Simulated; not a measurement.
Reactions of CH$_{8}$N$_{2}$Sn (`N[CH2][SnH2][NH2]`).

Gas-phase electronic energies from the program, PBE0-D4/def2-TZVP geometries. CCSD(T)/CBS adds triple-zeta CCSD(T) − MP2 to the extrapolated MP2 energy (def2 sets, frozen cores). This one scheme is used for every species, atoms too. For atomizations the MP2-based limit and the directly extrapolated one differ by several kJ/mol either way, and by 10 to 25 for some Ge, Se and Sn compounds, so smaller differences from it don't rank the levels. DFT in def2-TZVPP. Open shells (•) are unrestricted, without spin–orbit coupling. Spin–orbit coupling would lower the free atoms: a little for C; strongly for Sn. def2 core potentials past Kr. For Ge, Sn outer-core shells are correlated without core-valence functions, so the limit isn't a true one: a few kJ/mol of doubt a bond, and 10 to 20 or more in all where bonds break to atoms. Scalar relativity is left out up to krypton. Each species was taken in one conformer, which may not be the lowest.

| reaction | CCSD(T)/CBS(def2) (eV) |
| --- | --- |
| `N[CH2][SnH2][NH2]` + `F[CH2][GeH3]` → `[NH2][SnH2][F]` + `NC[CH2][GeH3]` | -1.80 |
| `N[CH2][SnH2][NH2]` + `C#C[SiH2]C[SiH3]` → `[NH2][SnH2][CH2][SiH3]` + `C#C[SiH2]CN` | ? |
| `N[CH2][SnH2][NH2]` + `[BH2][Zn][F]` → `[BH2][SnH2][NH2]` + `N[CH2][Zn][F]` | 0.08 |
| `N[CH2][SnH2][NH2]` + BH₃ → `[BH2][SnH2][NH2]` + CH₃NH₂ | -0.17 |
| `N[CH2][SnH2][NH2]` → C• + 8 H• + 2 N• + Sn• | 39.43 |
| `N[CH2][SnH2][NH2]` + H–F → `[NH2][SnH2][F]` + CH₃NH₂ | -0.97 |
| `N[CH2][SnH2][NH2]` + SiH₄ → `[NH2][SnH2][CH2][SiH3]` + NH₃ | -1.07 |
| `N[CH2][SnH2][NH2]` + `BN` → `[NH2][SnH3]` + `NBCN` | ? |
| `N[CH2][SnH2][NH2]` + H₂ → `N[CH2][SnH3]` + NH₃ | -0.23 |
| `N[CH2][SnH2][NH2]` + `C#COC` → `C#C[O][SnH2][NH2]` + `CCN` | ? |

Fill in the missing values. (An estimate is asked.)

The calculation gave: `N[CH2][SnH2][NH2]` + `C#C[SiH2]C[SiH3]` → `[NH2][SnH2][CH2][SiH3]` + `C#C[SiH2]CN`: -0.05 eV; `N[CH2][SnH2][NH2]` + `BN` → `[NH2][SnH3]` + `NBCN`: -0.10 eV; `N[CH2][SnH2][NH2]` + `C#COC` → `C#C[O][SnH2][NH2]` + `CCN`: -1.45 eV.

Largest T1 diagnostic: 0.016, for `[BH2][Zn][F]`.

Wall times of runs on species here (2 to 13 atoms): PBE0-D4/def2-TZVPP single point (23 runs), 0.05 to 4.2 s each on 2 to 4 threads; PBE0-D4/def2-TZVP relaxation (23 runs), 0.15 s to 3.1 min each on 2 to 4 threads; PBE0-D4/def2-TZVP vibrational analysis (15 runs), 0.15 s to 2.8 min each on 2 to 4 threads; CCSD(T)/def2-TZVPP single point (21 runs), 0.1 s to 6 min each on 2 to 4 threads, plus one NVIDIA H100 GPU for one of the runs. They ran on various AMD EPYC, Arm Neoverse and Intel Xeon processors (where recorded). Some hosts and some GPUs were shared with other jobs. The program was a development build.
